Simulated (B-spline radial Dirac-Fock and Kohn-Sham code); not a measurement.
**Bh⁹²⁺: scattering cross sections and density moments**

System: Bh⁹²⁺, configuration [Ne] 3s2 3p3 (predicted ground configuration).

Level of theory: Dirac-Fock densities; an atomic code on a B-spline grid.

```
Sum of ⟨r⟩                          : 0.9209 bohr
Sum of ⟨r²⟩                         : 0.09134 bohr²
Sum of ⟨1/r⟩                        : 693.58 per bohr
Langevin diamagnetic susceptibility : -0.0723 × 10⁻⁶ cm³/mol
Lamb shielding (α²/3)Σ⟨1/r⟩         : 12310 ppm
```

Coherent scattering is the Thomson cross section weighted by f₀², without anomalous dispersion; incoherent scattering is Klein-Nishina weighted by S. The Lamb formula is the non-relativistic shielding expression. Electron correlation is left out. A dash stands where the photon energy is too low for the impulse approximation behind that column.

```tsv
hν (keV)	coherent (b)	incoherent (b)	incoherent per electron (b)
1	149.6	–	–
5	148.6	–	–
10	145.4	–	–
30	118.7	–	–
100	45.78	3.300	0.220
200	18.23	3.984	0.266
500	4.239	3.675	0.245
1000	1.238	2.940	0.196
```

Incoherent scattering overtakes coherent scattering between 500 and 1000 keV.

Values without a named source are computed, but for edge energies of neutral atoms, which are taken from tables.
